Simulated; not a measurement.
The gradient vanishes at this geometry of [TiH3]+ (point group D3h).

```xyz
4

Ti     0.0000     0.0000     0.0000
H     -0.8300     0.0000     1.4376
H     -0.8300     0.0000    -1.4376
H      1.6600     0.0000     0.0000
```
Charge +1, spin multiplicity 1.

Task: A frequency calculation with frozen-core CCSD(T)/def2-TZVP, restricted as run follows. What does it show?

Result: First-order saddle, 588i cm⁻¹. Modes (cm⁻¹): 588i, 817, 817, 1823, 1845, 1846. The lowest imaginary mode moves mainly H2, H3, H4. Stepping along it and relaxing lowers the energy by 9.93 kcal/mol: the bonds are kept, in a shape that is pyramidal, angles summing to 244° (that point against this one: sorted bond angles differing by up to 39°), and the point group is then C3v (minimum). The log notes that the restricted HF determinant, a minimum among restricted ones, is lowered by spin polarisation, as is common in HF with low-lying triplets, stretched bonds or diradicals. Frozen core orbitals: 5, fewer than the noble-gas cores hold. The multiplicity was held at 1; other spin states were not compared, and one may lie lower.
